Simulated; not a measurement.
Series CdMeX: r2SCAN-D4/def2-TZVP single points on relaxed structures, gas phase. Core potentials for Cd, I, no spin–orbit coupling. Binding counts from free atoms in the multiplicity of their measured ground term, without zero-point energy. The structures are stationary points that may keep the symmetry of their start. Remarks come from the PBE and PBE0 runs and from stability tests at other levels; not every state was tested. HOMO above LUMO (over both spins in singlets and doublets, within one spin in higher multiplets; at PBE or PBE0), or a gap under 0.15 eV within one spin, warns that the state may not be the lowest or that an electron is smeared out.

```
              species  atoms    state             geometry  HOMO (eV)  LUMO (eV)  gap (eV)  vertical IE (eV)  vertical triplet (eV)  binding per atom (eV)  point group (within 0.1 Å)                                                                                                            remarks
       CdMeF (CH3CdF)      6  singlet    PBE0-D4/def2-TZVP      -7.57      -1.36      6.21             10.64                   5.33                   3.13                         C3v  gap within one spin near zero at PBE or PBE0 (+1 doublet), gap within one spin near zero at PBE or PBE0 (triplet)
     CdMeCl (CH3CdCl)      6  singlet    PBE0-D4/def2-TZVP      -7.28      -1.37      5.92             10.21                   5.20                   3.03                         C3v  gap within one spin near zero at PBE or PBE0 (+1 doublet), gap within one spin near zero at PBE or PBE0 (triplet)
       CdMeI (CH3CdI)      6  singlet    PBE0-D4/def2-TZVP      -6.50      -1.57      4.93              9.38                   4.68                   2.90                         C3v  gap within one spin near zero at PBE or PBE0 (+1 doublet), gap within one spin near zero at PBE or PBE0 (triplet)
     CdMeBr (CH3BrCd)      6  singlet    PBE0-D4/def2-TZVP      -6.95      -1.47      5.48              9.92                   5.01                   2.98                         C3v  gap within one spin near zero at PBE or PBE0 (+1 doublet), gap within one spin near zero at PBE or PBE0 (triplet)
    CdMe(OH) (CH4CdO)      7  singlet  r2SCAN-D4/def2-TZVP      -6.28      -1.01      5.27              9.68                   4.97                   3.18                           –  gap within one spin near zero at PBE or PBE0 (+1 doublet), gap within one spin near zero at PBE or PBE0 (triplet)
   CdMe(CN) (C2H3CdN)      7  singlet      PBE-D4/def2-SVP      -7.54      -1.64      5.90             10.30                   5.46                   3.74                         C3v                                                                                                                  –
   CdMe(CCH) (C3H4Cd)      8  singlet     PBE0-D4/def2-SVP      -6.69      -1.03      5.66              9.55                   4.73                   3.75                         C3v                                                          gap within one spin near zero at PBE or PBE0 (+1 doublet)
   CdMe(NH2) (CH5CdN)      8  singlet     PBE-D4/def2-TZVP      -5.46      -0.70      4.76              8.51                   4.23                   3.09                           –                                                                                                                  –
 CdMe(SiH3) (CH6CdSi)      9  singlet  r2SCAN-D4/def2-TZVP      -5.98      -1.25      4.73              8.55                   4.14                   2.95                          C3                                                                                                                  –
 CdMe(vinyl) (C3H6Cd)     10  singlet      PBE-D4/def2-SVP      -6.09      -1.17      4.92              8.71                   3.84                   3.63                           –                                                                                                                  –
CdMe(SeMe) (C2H6CdSe)     10  singlet      PBE-D4/def2-SVP      -5.26      -1.23      4.03              8.09                   3.85                   3.30                           –                                                          gap within one spin near zero at PBE or PBE0 (+1 doublet)
  CdMe(OMe) (C2H6CdO)     10  singlet     PBE0-D4/def2-SVP      -5.54      -1.05      4.49              8.80                   4.52                   3.44                           –  gap within one spin near zero at PBE or PBE0 (+1 doublet), gap within one spin near zero at PBE or PBE0 (triplet)
```

The gap (eV) runs from 4.03 (CdMe(SeMe)) to 6.21 (CdMeF). The vertical IE (eV) runs from 8.09 (CdMe(SeMe)) to 10.64 (CdMeF). The vertical triplet (eV) runs from 3.84 (CdMe(vinyl)) to 5.46 (CdMe(CN)).

Wall-clock times, where recorded: PBE0-D4/def2-TZVP single point (12 runs, 6 to 10 atoms), 1.2 to 9 s each; PBE0-D4/def2-TZVP relaxation (4 runs, 6 atoms), 2.9 to 39 s each; r2SCAN-D4/def2-TZVP single point (36 runs, 6 to 10 atoms), 1.4 s to 2.1 min each; r2SCAN-D4/def2-TZVP relaxation (2 runs, 7 to 9 atoms), 6 to 11 s each; PBE-D4/def2-SVP relaxation (3 runs, 7 to 10 atoms), 3.6 to 23 s each; PBE-D4/def2-TZVP relaxation (8 atoms), 13 s; PBE0-D4/def2-SVP relaxation (2 runs, 8 to 10 atoms), 8 to 29 s each. They ran on 4 threads of various AMD EPYC, Arm Neoverse and Intel Xeon processors. Launch command: `dft run in.yaml --threads 4 --pin off --events-out ev --progress --plain --max-ram 3916MiB`. The times give a sense of scale, and aren't a controlled comparison. The hosts were shared, and the program was a development build.
